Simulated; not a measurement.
`CC(C)[O][Mg][Cl]` + `O[SiH]` → `[MgH][Cl]` + `CC(C)O[Si]O`  (redistribution)

Gas-phase electronic energies from the program, PBE0-D4/def2-TZVP geometries. CCSD(T)/CBS adds triple-zeta CCSD(T) − MP2 to the extrapolated MP2 energy (def2 sets, frozen cores). This one scheme is used for every species. DFT in def2-TZVPP. B3LYP here is the variant with VWN-RPA as its local correlation; programs differ in this. HSE06 is defined as in plane-wave codes. For Mg outer-core shells are correlated without core-valence functions, which leaves a few kJ/mol of doubt a bond. One conformer a species, not always the lowest.

```csv
level,ΔE (kJ/mol),difference from CCSD(T)/CBS
LDA (SPW92),-71.9,-25.9
PBE-D4,-61.5,-15.5
revPBE-D4,-60.9,-14.9
BLYP-D4,-59.8,-13.8
r2SCAN-D4,-58.2,-12.2
B97M-V,-77.6,-31.6
PBE0-D4,-60.5,-14.5
r2SCANh-D4,-58.3,-12.3
r2SCAN0-D4,-58.5,-12.5
HSE06-D4,-60.6,-14.6
BHLYP-D4,-59.6,-13.6
ωB97X-V,-59.8,-13.8
ωB97M-V,-63.7,-17.7
B2PLYP,-53.7,-7.7
PBE-QIDH,-56.3,-10.3
PBE,-57.8,-11.8
revPBE,-52.4,-6.4
BLYP,-52.2,-6.2
r2SCAN,-57.2,-11.2
PBE0,-57.3,-11.3
B3LYP,-53.4,-7.4
r2SCANh,-57.2,-11.2
r2SCAN0,-57.3,-11.3
HSE06,-57.5,-11.5
BHLYP,-54.7,-8.7
CAM-B3LYP,-57.4,-11.4
HF/def2-SVP,-25.0,21.0
MP2/def2-SVP,-25.9,20.1
CCSD/def2-SVP,-22.8,23.2
CCSD(T)/def2-SVP,-24.5,21.5
HF/def2-TZVPP,-53.2,-7.2
MP2/def2-TZVPP,-53.2,-7.2
SCS-MP2/def2-TZVPP,-50.5,-4.5
CCSD/def2-TZVPP,-51.3,-5.3
CCSD(T)/def2-TZVPP,-53.8,-7.8
HF/def2-QZVPP,-51.2,-5.2
MP2/def2-QZVPP,-48.0,-2.0
HF/CBS(def2),-50.9,-4.9
MP2/CBS(def2),-45.4,0.6
CCSD/CBS(def2),-43.5,2.5
CCSD(T)/CBS,-46.0,0
```

Largest T1 diagnostic among the species: 0.016.

At CCSD(T), def2-SVP lies +21.5 kJ/mol from the extrapolated value and def2-TZVPP −7.8 kJ/mol. The D4 term adds −5.9 kJ/mol with B3LYP and −3.3 kJ/mol with PBE0; it sums over pairs of atoms, weighted by their polarisabilities, and B3LYP, whose exchange is more repulsive, gets the larger term.

CCSD(T)/CBS has its own doubt, a few kJ/mol and more with outer-core shells, so smaller differences from it don't rank the levels.

Wall times of runs on species here (3 to 14 atoms): HSE06-D4/def2-TZVPP single point, 0.5 s on 2 threads; PBE-D4/def2-TZVPP single point (4 runs), 0.4 to 4 s each on 2 to 4 threads; r2SCAN-D4/def2-TZVPP single point (4 runs), 0.8 to 7.5 s each on 2 to 4 threads; CCSD(T)/def2-SVP single point (4 runs), 0.2 to 19 s each on 2 to 4 threads; PBE0-D4/def2-TZVP relaxation (4 runs), 1.7 to 55 s each on 2 to 4 threads; CCSD(T)/def2-TZVPP single point (4 runs), 0.9 s to 20 min each on 2 to 4 threads. They ran on Arm Neoverse V1 or Arm Neoverse V2 (where recorded). Some hosts were shared, so the times are rough. The program was a development build.
